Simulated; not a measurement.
The numbers below are computed, except where a source is named.
All-electron atom: neutral flerovium in [Rn] 5f14 6d10 7p2 7d2 (a chosen configuration; the ground configuration is not known).

Level of theory: scalar-relativistic Kohn-Sham, AM05, spin-unpolarised, spherical densities, finite nucleus; Fermi nuclear charge, rms radius 6.1 fm (estimated from 0.836 A^(1/3) + 0.57 fm) (a radial shooting solver on a logarithmic mesh with Libxc functionals).

Energy parts (hartree):
total: -49207.7729
kinetic: 66168.2213
electron-nucleus: -132049.5371
Hartree: 17358.3471
exchange-correlation: -684.8043

Orbitals (lengths in bohr, moments of r in powers of bohr; r(90%) holds 90 % of the orbital's charge):
1s: occ. 2; eigenvalue (hartree) -7412.401; <r> 0.009474; <r^2> 0.0001319; r(90%) 0.0182
2s: occ. 2; eigenvalue (hartree) -1523.104; <r> 0.03981; <r^2> 0.001913; r(90%) 0.0632
2p: occ. 6; eigenvalue (hartree) -1129.524; <r> 0.04060; <r^2> 0.002035; r(90%) 0.0669
3s: occ. 2; eigenvalue (hartree) -410.3656; <r> 0.1042; <r^2> 0.01251; r(90%) 0.154
3p: occ. 6; eigenvalue (hartree) -305.6599; <r> 0.1145; <r^2> 0.01527; r(90%) 0.172
3d: occ. 10; eigenvalue (hartree) -244.4187; <r> 0.1059; <r^2> 0.01310; r(90%) 0.164
4s: occ. 2; eigenvalue (hartree) -118.5853; <r> 0.2222; <r^2> 0.05581; r(90%) 0.318
4p: occ. 6; eigenvalue (hartree) -84.73392; <r> 0.2512; <r^2> 0.07166; r(90%) 0.362
4d: occ. 10; eigenvalue (hartree) -61.46744; <r> 0.2596; <r^2> 0.07738; r(90%) 0.382
4f: occ. 14; eigenvalue (hartree) -40.18147; <r> 0.2458; <r^2> 0.06958; r(90%) 0.373
5s: occ. 2; eigenvalue (hartree) -31.66876; <r> 0.4368; <r^2> 0.2134; r(90%) 0.614
5p: occ. 6; eigenvalue (hartree) -20.32017; <r> 0.5082; <r^2> 0.2898; r(90%) 0.719
5d: occ. 10; eigenvalue (hartree) -11.78217; <r> 0.5720; <r^2> 0.3702; r(90%) 0.822
6s: occ. 2; eigenvalue (hartree) -6.37483; <r> 0.8823; <r^2> 0.8663; r(90%) 1.24
5f: occ. 14; eigenvalue (hartree) -4.01543; <r> 0.6725; <r^2> 0.5239; r(90%) 1.01
6p: occ. 6; eigenvalue (hartree) -3.24819; <r> 1.102; <r^2> 1.358; r(90%) 1.56
6d: occ. 10; eigenvalue (hartree) -1.00289; <r> 1.501; <r^2> 2.565; r(90%) 2.21
7p: occ. 2; eigenvalue (hartree) -0.33234; <r> 2.964; <r^2> 9.925; r(90%) 4.33
7d: occ. 2; eigenvalue (hartree) -0.04229; <r> 6.217; <r^2> 45.08; r(90%) 9.55

The highest occupied level is 7d at -1.151 eV. Summed over all electrons, <r^2> = 161.3 bohr^2, which gives a Langevin (diamagnetic) susceptibility term of -128 x 10^-6 cm^3/mol. The electron density at the nucleus is 4.871e+07 e/bohr^3 (large components only). The density falls to 0.001 e/bohr^3 at r = 5.64 bohr.

Run on one thread of a shared host, so times are rough (Arm Neoverse V2): 0.19 s of CPU time, 0.19 s wall, 15 iterations on 2440 mesh points.
